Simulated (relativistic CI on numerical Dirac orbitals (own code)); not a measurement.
**Ra LXXXVIII: sensitivity of the levels to the model**

Base calculation: Dirac-Coulomb-Breit CI, KLI orbitals optimised for each configuration, model QED.

Configuration list: 1s, 2s, 2p, 3s, 3p, 3d, 4s, 4p, 4d, 4f, 5s, 5p, 5d, 5f, 5g, 6s, 6p, 6d. Levels of other configurations are missing.

Variants: (1) QED terms removed; (2) non-relativistic limit. Shifts of the energy above 1s 2S_1/2, in eV, for the lowest level and the first level of each name with at least 55 % of one term (blank where a level changes its place among those of its configuration and J or its character, or is not in the variant):

```csv
Level,Base,Δ(1),Δ(2)
1s 2S_1/2,0,0,0
2p 2P°_1/2,88194,+219,-9184
2s 2S_1/2,88250,+183,-9239
2p 2P°_3/2,91882,+218,-12872
3p 2P°_1/2,105699,+224,-12056
3s 2S_1/2,105716,+214,-12072
3d 2D_3/2,106796,+227,-13154
3p 2P°_3/2,106799,+224,-13156
3d 2D_5/2,107086,+226,-13443
4p 2P°_1/2,111662,+226,-12897
4s 2S_1/2,111669,+221,-12904
4d 2D_3/2,112120,+227,-13355
4p 2P°_3/2,112121,+225,-13356
4f 2F°_5/2,112243,+227,-13478
4d 2D_5/2,112243,+226,-13478
4f 2F°_7/2,112301,+227,-13537
5p 2P°_1/2,114355,+226,-13220
5s 2S_1/2,114358,+224,-13223
5d 2D_3/2,114587,+227,-13451
5p 2P°_3/2,114587,+226,-13452
5f 2F°_5/2,114650,+227,-13514
5d 2D_5/2,114650,+226,-13514
```

Timing: 3 timed runs behind this took 0.18 to 1.1 s of wall time each, on one thread (processor not recorded).
